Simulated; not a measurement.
The numbers below are computed, except where a source is named.
Q: The table gives one normalised radial function P(r) = r R(r) (large component) of U78+ in [Ne] 3s2 3p2 (r in bohr). Level of theory: Dirac Kohn-Sham, LB94 model potential, spin-unpolarised, spherical densities, finite nucleus; open shells fill j = l - 1/2 first; Fermi nuclear charge, rms radius 5.8571 fm (a radial shooting solver on a logarithmic mesh with Libxc functionals).

r           P
0.0007532  2.3473
0.0009349  2.7133
0.00116    3.1228
0.00144    3.5753
0.001773   4.0487
0.0022     4.5718
0.002731   5.1135
0.003389   5.6525
0.004207   6.1581
0.005179   6.5750
0.006428   6.8860
0.007978   7.0165
0.009901   6.9101
0.01229    6.5241
0.01513    5.8758
0.01878    4.9474
0.0233     3.8467
0.02892    2.7099
0.03561    1.7237
0.0442     0.9296
0.05485    0.4163
0.06808    0.1480
0.08449    0.0396
0.104      0.0079
0.1291     0.0010
0.1602     0.0001
0.1989     0.0000
0.2468     0.0000
0.3039     0.0000
0.3771     0.0000
0.4681     0.0000

Which n and l does it have? It may be an empty orbital.

A: n = 1, l = 0: the number of nodes gives n - l - 1 = 0, the rise at small r points to l (this Dirac orbital starts outside the nucleus as r^gamma with gamma = sqrt((l + 1)^2 - (Z/c)^2) = 0.74; the j = 1/2 orbital of l + 1 starts with the same power, but with a smaller coefficient, and then steepens), and the extent must fit the shell. The curve is that of 1s1/2. 1s1/2: eigenvalue -123485 eV, 0 radial nodes, <r> = 0.0136 bohr, 90 % of the charge inside 0.0252 bohr.

Cost: the run behind this took 0.11 s (wall time) on one thread (processor not recorded).
